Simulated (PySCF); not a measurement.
Cost against size for one kind of job: PySCF 2.14.0, density-fitted response routines, GIAO PBE0/pcSseg-1 NMR shielding, non-relativistic, gas phase; work: shieldings, ring-centre shieldings, charges and field gradients. Hardware: an Arm Neoverse N1 with one thread, on a shared host. Other jobs ran on the host; a repeat could differ by tens of per cent or more.

```json
{"species (SMILES)": "O[Si@H]1NCC[SiH2]1", "atoms": "15", "electrons": "64", "basis functions": "161", "SCF cycles": "13", "wall time": "30 s"}
{"species (SMILES)": "FCC1=C([O][GeH3])C1", "atoms": "14", "electrons": "80", "basis functions": "178", "SCF cycles": "12", "wall time": "46 s"}
{"species (SMILES)": "[BH3-][O+]1CC[C@@H](CC)[C@H]1F", "atoms": "23", "electrons": "72", "basis functions": "223", "SCF cycles": "14", "wall time": "?"}
{"species (SMILES)": "C[O+](C)[BH2-]C[C@@H]1C[C@@H]1F", "atoms": "23", "electrons": "72", "basis functions": "223", "SCF cycles": "14", "wall time": "88 s"}
{"species (SMILES)": "C[O+](C)[BH2-]C[C@@H]1C[C@H]1F", "atoms": "23", "electrons": "72", "basis functions": "223", "SCF cycles": "14", "wall time": "89 s"}
```

Question: Estimate the withheld figures.

Answer: `[BH3-][O+]1CC[C@@H](CC)[C@H]1F`: 91 s.
